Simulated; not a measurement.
Consider the formal hydrolysis of a Zn–Cl bond: `[SH][Zn][Cl]` + H₂O → `[OH][Zn][SH]` + HCl.

Gas-phase electronic energies from the program, PBE0-D4/def2-TZVP geometries. CCSD(T)/CBS adds triple-zeta CCSD(T) − MP2 to the extrapolated MP2 energy (def2 sets, frozen cores). This one scheme is used for every species. Functionals use def2-TZVPP. B3LYP here is the variant with VWN-RPA as its local correlation; programs differ in this. Scalar relativity is left out up to krypton. One conformer a species, not always the lowest.

`[SH][Zn][Cl]`:

```xyz
4

S    -0.087   -1.584   -0.321
Zn   -0.389    0.527   -0.030
Cl   -0.711    2.579    0.244
H     1.187   -1.521    0.107
```

H₂O:

Cartesian coordinates in Å:
```
O 0.387 -0.032 -0.022
H -0.262 -0.348 -0.654
H -0.126 0.380 0.676
```

`[OH][Zn][SH]`:

```xyz
5

O    -0.275    1.762    0.589
Zn   -0.115    0.181   -0.199
S    -0.061   -1.724   -1.191
H     0.547    2.189    0.835
H    -0.096   -2.408   -0.033
```

HCl:

Cartesian coordinates in Å:
```
Cl 0.452 0.450 0.046
H -0.452 -0.450 -0.046
```

CCSD(T)/CBS gives +23.3 kcal/mol.

Another level gave +22.3 kcal/mol. Which?
A. B3LYP-D4/def2-TZVPP
B. SCS-MP2/def2-TZVPP
C. PBE0/def2-TZVPP
D. BHLYP-D4/def2-TZVPP

A. B3LYP-D4 22.3, SCS-MP2/def2-TZVPP 21.4, BHLYP-D4 25.0, PBE0 23.7 kcal/mol.

What do rigid-rotor, harmonic-oscillator terms from PBE0-D4/def2-TZVP frequencies (298.15 K, 1 bar) make of the CCSD(T)/CBS value? (An estimate is asked.)

The calculation gave: ΔZPE = -1.9 kcal/mol, ΔH = +21.5 kcal/mol, ΔS = -1 J/(mol·K), ΔG = +21.5 kcal/mol.

Largest T1 diagnostic among the species: 0.016.

From PBE to PBE0 (25 % exact exchange), in def2-TZVPP and without D4, ΔE moves by +2.6 kcal/mol. Leaving LDA and LC-ωPBE aside and taking each functional with its dispersion term where it has one, the values, not all of them listed here, spread over 4.8 kcal/mol, from BLYP-D4 to BHLYP-D4. LDA lies −0.8 kcal/mol from PBE without D4. In def2-TZVPP, CCSD(T) changes the Hartree–Fock value by −6.1 kcal/mol (the triples alone add −0.7 kcal/mol) and MP2 by −6.3 kcal/mol.

Wall-clock times of runs on species here (2 to 5 atoms): CCSD(T)/def2-TZVPP single point (2 runs), 0.25 to 0.3 s each on 2 threads; BLYP-D4/def2-TZVPP single point (4 runs), 0.2 to 1.7 s each on 2 to 4 threads; BHLYP-D4/def2-TZVPP single point (4 runs), 0.25 to 2.2 s each on 2 to 4 threads; B3LYP-D4/def2-TZVPP single point (4 runs), 0.25 to 3.3 s each on 2 to 4 threads; PBE0-D4/def2-TZVP relaxation (4 runs), 0.65 to 17 s each on 2 to 4 threads; PBE0-D4/def2-TZVP vibrational analysis (4 runs), 0.8 to 43 s each on 2 to 4 threads. They ran on AMD EPYC 7R13 or Arm Neoverse V2 (where recorded). Some hosts were shared with other jobs. The program was a development build.
